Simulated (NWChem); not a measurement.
```csv
,SMILES,formula,geometry optimised at
A,[Br][AlH][CH3],CH4AlBr,B3LYP/6-31G* (spherical d)
B,[Cl][Zn][SH],ZnHSCl,PBE-D3(BJ)/def2-SVP
C,N[SiH](Cl)Br,SiNH3BrCl,PBE0/def2-SVP
D,ClBBr,BHBrCl,PBE0/def2-SVP
```

Rank by dipole moment, lowest first, as NWChem gives it at PBE/6-31G*. Flexible species stand in one conformer each, which need not be the lowest.

D (0.37 D), B (1.35 D), A (2.18 D), C (2.84 D)
